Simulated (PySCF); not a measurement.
Gas-phase reaction: InH + 5 CH₂OH → In(CH₃)₃ + 3 OH + CH₃COOH

Energies from PySCF, thermal terms from the rigid-rotor harmonic-oscillator model, ideal gas at 1 bar. † marks an energy on the PBE0/def2-TZVP geometry and frequencies; other levels use their own. MP2 freezes the core. Open shells (unrestricted): CH₂OH (multiplicity 2), OH (multiplicity 2); the rest are closed-shell singlets. Spin-orbit splitting is ignored; it lowers the true energy and changes the entropy of OH. In: scalar-relativistic def2 core potential, no spin-orbit coupling. InH: computed as isolated molecules; such fragments, hydroxides, amides, oligomers or adducts are transient or little studied in the gas. MP2 isn't extrapolated to the basis-set limit.

```csv
level,"ΔH°(298 K), kJ"
BLYP/def2-TZVP†,[?]
HF/def2-TZVP†,-370
MP2/def2-SVP†,-384
PBE/def2-SVP,[?]
PBE/def2-TZVP†,[?]
PBE0/def2-SVP†,[?]
PBE0/def2-TZVP,-324
LDA/def2-TZVP†,-255
ωB97X-V/def2-TZVP†,-362
```

Task: Fill in the missing entries.

Result: 
- BLYP/def2-TZVP†, ΔH°(298 K), kJ: -253
- PBE/def2-SVP, ΔH°(298 K), kJ: -250
- PBE/def2-TZVP†, ΔH°(298 K), kJ: -280
- PBE0/def2-SVP†, ΔH°(298 K), kJ: -301
